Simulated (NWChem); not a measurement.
|  | SMILES | formula | geometry optimised at |
|---|---|---|---|
| A | C[Si]O | CH4OSi, singlet | PBE-D3(BJ)/def2-SVP |
| B | [SiH3]B(Cl)Cl | BSiH3Cl2 | PBE0/def2-SVP |
| C | [O]=[Mo](=[O])([SH])[SH] | MoH2S2O2 | PBE0/def2-SVP |
| D | ClI | ICl | PBE-D3(BJ)/def2-SVP |

Task: Rank by dipole moment, lowest first, as NWChem gives it at BP86/def2-SVP; def2 core potentials past Kr. Flexible species stand in one conformer each, which need not be the lowest.

Result: B (0.05 D), A (0.55 D), D (1.29 D), C (2.23 D)
